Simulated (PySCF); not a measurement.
Ligands exchanged one at a time, Ga F-SiH3. All species are isolated molecules in the gas phase. Strings in code marks are SMILES.

The HOMO from two functionals at the same geometries (r2SCAN-D4/def2-TZVP), both in PySCF: PBE-D3(BJ)/def2-TZVP and r2SCAN-D4/def2-TZVP. 

| species | PBE-D3(BJ)/def2-TZVP (eV) | r2SCAN-D4/def2-TZVP (eV) |
|---|---|---|
| 0 of 3 F replaced by SiH3 | -9.66 | -10.16 |
| 1 of 3 F replaced by SiH3 (`[F][Ga]([F])[SiH3]`) | -7.81 | -8.13 |
| 2 of 3 F replaced by SiH3 (`[F][Ga]([SiH3])[SiH3]`) | -6.38 | -6.62 |
| 3 of 3 F replaced by SiH3 (`[SiH3][Ga]([SiH3])[SiH3]`) | -6.29 | -6.52 |

Over these rows, which are the whole series, with no instability flagged (it was tested for open shells, ions and some series alone), PBE minus r2SCAN-D4: mean +0.32 eV, from +0.23 eV to +0.51 eV.
